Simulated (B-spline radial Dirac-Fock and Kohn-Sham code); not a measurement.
**X-ray scattering factor of Np⁸⁰⁺**

System: the Np⁸⁰⁺ ion in the configuration 1s2 2s2 2p6 3s2 3p1.

Model: configuration-average Dirac-Fock orbitals. Program: a B-spline atomic structure program. f₀ is the Fourier transform of the spherical electron density, S the Waller-Hartree incoherent function, and s = sin θ/λ. The electron scattering factor follows from the Mott-Bethe formula f_e = 0.023934 Å⁻¹·(Z − f₀)/s².

```csv
s (Å⁻¹),f₀,S,f_e (Å)
0,13.000,0.000,–
0.09,12.995,0.008,236.401
0.11,12.992,0.012,158.257
0.13,12.989,0.016,113.313
0.15,12.985,0.022,85.115
0.18,12.978,0.031,59.112
0.22,12.968,0.047,39.576
0.27,12.952,0.070,26.281
0.32,12.932,0.098,18.714
0.39,12.900,0.145,12.604
0.46,12.861,0.201,9.065
0.56,12.795,0.294,6.121
0.67,12.708,0.415,4.281
0.81,12.578,0.595,2.934
0.98,12.392,0.846,2.009
1.17,12.152,1.160,1.414
1.41,11.806,1.591,0.977
1.7,11.340,2.138,0.676
2.05,10.732,2.795,0.469
2.47,9.978,3.533,0.326
2.97,9.101,4.307,0.228
3.58,8.126,5.111,0.158
4.3,7.148,5.926,0.111
```

f₀ starts at the number of electrons, 13. The sum of ⟨r²⟩ over the electrons is 0.09026 bohr². For an ion f_e diverges as s goes to zero, because of the net charge.

Values without a named source are computed, but for edge energies of neutral atoms, which are taken from tables.
